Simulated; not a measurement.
A set of 12 reactions (redistribution), with CCSD(T)/CBS values in kJ/mol:

```tsv
reaction	ΔE
`CO[SiH](F)OC` + `[SH][SnH]([SH])[SH]` → `CO[SiH2]OC` + `[F][Sn]([SH])([SH])[SH]`	103.0
`[InH3]` + `NC([SiH3])[AsH2]` → `[AsH2][InH2]` + `NC[SiH3]`	-106.1
`B[SiH](B)O` + `[SiH3][SiH2][InH2]` → `B[SiH](O)[SiH3]` + `B[SiH2][InH2]`	-17.0
`COB(OC)OC` + `S[CH2][GaH2]` → `COB(S)OC` + `CO[CH2][GaH2]`	121.7
`C[SiH](F)[SiH2]S` + `[CH3][GaH][CH2]F` → `[CH3][GaH][SiH2]S` + `C[SiH](F)CF`	-32.9
`O=C(O)C[SiH2]F` + `FC1O[SiH2][SiH2]1` → `O=C(O)C[SiH3]` + `FC1(F)O[SiH2][SiH2]1`	165.8
`C=C[SiH](O)Cl` + `Cl[Si](Cl)(Cl)[GeH3]` → `C=C[Si](O)(Cl)Cl` + `Cl[SiH](Cl)[GeH3]`	-9.2
`OB(O)O[SiH3]` + `C[SiH2][Te][SiH3]` → `C[SiH2][Te]B(O)O` + `[SiH3]O[SiH3]`	48.4
`CO[SiH](F)[O][GeH3]` + `CNB[SiH3]` → `CN[BH][GeH3]` + `CO[SiH](F)O[SiH3]`	-75.3
`C[CH](Cl)[GeH3]` + `BC=C` → `C=[CH][GeH3]` + `BC(C)Cl`	3.7
`CC(C)[NH][Hf]([F])([Cl])[Cl]` + `CC(C)[NH][InH][F]` → `CC(C)[NH][Hf]([Cl])([Cl])[NH]C(C)C` + `[F][InH][F]`	67.0
`N[CH]([SiH3])[GeH3]` + `C=NC(F)[SiH2]N` → `C=N[CH](F)[GeH3]` + `N[SiH2]C(N)[SiH3]`	20.6
```

Computed with an electronic-structure code on PBE0-D4/def2-TZVP structures; ΔE is electronic, products minus reactants. CCSD(T)/CBS is the MP2 limit (def2-TZVPP, def2-QZVPP) plus CCSD(T) − MP2 in def2-TZVPP, frozen cores. Functionals use def2-TZVPP. B3LYP here is the variant with VWN-RPA as its local correlation; programs differ in this. Elements past krypton have def2 core potentials. For As, Ga, Ge, Hf, In, Sn, Te outer-core shells are correlated without core-valence functions, which leaves a few kJ/mol of doubt a bond. Scalar relativity is left out up to krypton. One conformer a species, not always the lowest. Close contacts that the SMILES don't draw, and that count in the energies: Ga···S 2.62 Å in `S[CH2][GaH2]`; S···Ga 2.84 Å in `[CH3][GaH][SiH2]S`; Cl···B 2.13 Å in `BC(C)Cl`.

**Question.** Give the mean, mean absolute and largest difference (level minus CCSD(T)/CBS, kJ/mol) for: PBE0-D4, ωB97X-V, ωB97M-V, r2SCAN, B3LYP, HF/def2-TZVPP, SCS-MP2/def2-TZVPP, CCSD/def2-TZVPP, CCSD(T)/def2-TZVPP, HF/def2-QZVPP, MP2/def2-QZVPP, HF/CBS(def2), MP2/CBS(def2), CCSD/CBS(def2). (Best estimate.)

**Answer.** The program gave:
| level | mean | mean absolute | largest |
| --- | --- | --- | --- |
| PBE0-D4 | -2.0 | 5.0 | -16.3 |
| ωB97X-V | 0.2 | 5.4 | -13.6 |
| ωB97M-V | -1.1 | 3.2 | -10.3 |
| r2SCAN | -2.5 | 5.0 | -13.8 |
| B3LYP | -0.6 | 4.9 | -9.5 |
| HF/def2-TZVPP | 6.8 | 11.0 | 55.7 |
| SCS-MP2/def2-TZVPP | 0.5 | 3.2 | -6.6 |
| CCSD/def2-TZVPP | 1.4 | 3.5 | 11.4 |
| CCSD(T)/def2-TZVPP | -0.2 | 3.3 | 7.3 |
| HF/def2-QZVPP | 6.8 | 10.6 | 55.6 |
| MP2/def2-QZVPP | -0.6 | 2.7 | 7.9 |
| HF/CBS(def2) | 6.8 | 10.5 | 55.6 |
| MP2/CBS(def2) | -0.5 | 2.9 | 9.5 |
| CCSD/CBS(def2) | 1.6 | 2.6 | 9.5 |

The largest T1 diagnostic in the set is 0.017, for `[F][InH][F]` (customary mark 0.02).

CCSD(T)/CBS is a level of theory with its own doubt, and the functionals carry their triple-zeta basis error, so these figures describe this set and don't rank the functionals.

Wall times of runs on species here (4 to 27 atoms): PBE0-D4/def2-TZVPP single point (48 runs), 1.1 to 12 s each on 2 to 11 threads, plus one NVIDIA H100 GPU for 12 of the runs; B97M-V/def2-TZVPP single point (29 runs), 3.5 to 21 s each on 2 to 11 threads, plus one NVIDIA H100 GPU for 6 of the runs; wB97M-V/def2-TZVPP single point (48 runs), 3 to 24 s each on 2 to 11 threads, plus one NVIDIA H100 GPU for 12 of the runs; PBE0-D4/def2-TZVP relaxation (48 runs), 6.5 s to 3.4 min each on 2 to 11 threads, plus one NVIDIA H100 GPU for 12 of the runs; CCSD(T)/def2-QZVPP single point, 33 s on 2 threads; PBE0-D4/def2-TZVP vibrational analysis (27 runs), 30 s to 4.3 min each on 2 to 4 threads, plus one NVIDIA H100 GPU for 4 of the runs. They ran on various AMD EPYC, Arm Neoverse and Intel Xeon processors (where recorded). Some hosts and some GPUs were shared, so the times are rough. The program was a development build.
